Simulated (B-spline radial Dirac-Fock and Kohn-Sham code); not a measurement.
# Np³⁵⁺: scattering cross sections and density moments

System: the Np³⁵⁺ ion, [Kr] 4d10 4f12.

Model: relativistic Hartree-Fock (Dirac-Fock) wave functions, averaged over the configuration. Program: a B-spline atomic structure program.

| Property | Result |
| --- | --- |
| Sum of ⟨r⟩ | 12.86 bohr |
| Sum of ⟨r²⟩ | 4.167 bohr² |
| Sum of ⟨1/r⟩ | 758.24 per bohr |
| Langevin diamagnetic susceptibility | -3.30 × 10⁻⁶ cm³/mol |
| Lamb shielding (α²/3)Σ⟨1/r⟩ | 13460 ppm |

Coherent scattering is the Thomson cross section weighted by f₀², without anomalous dispersion; incoherent scattering is Klein-Nishina weighted by S. The Lamb formula is the non-relativistic shielding expression. Electron correlation is left out. A dash stands where the photon energy is too low for the approximation behind that column; near and below the binding energies the other columns are rough too.

| hν (keV) | coherent (b) | incoherent (b) | incoherent per electron (b) |
| --- | --- | --- | --- |
| 1 | 2230 | – | – |
| 2 | 2207 | – | – |
| 8.0478 | 1821 | – | – |
| 17.4793 | 1063 | 7.644 | 0.132 |
| 20 | 918.3 | 8.857 | 0.153 |
| 100 | 94.58 | 21.16 | 0.365 |
| 500 | 5.392 | 16.01 | 0.276 |
| 1000 | 1.432 | 12.02 | 0.207 |

Incoherent scattering overtakes coherent scattering between 100 and 500 keV.

Values without a named source are computed, but for edge energies of neutral atoms, which are taken from tables.
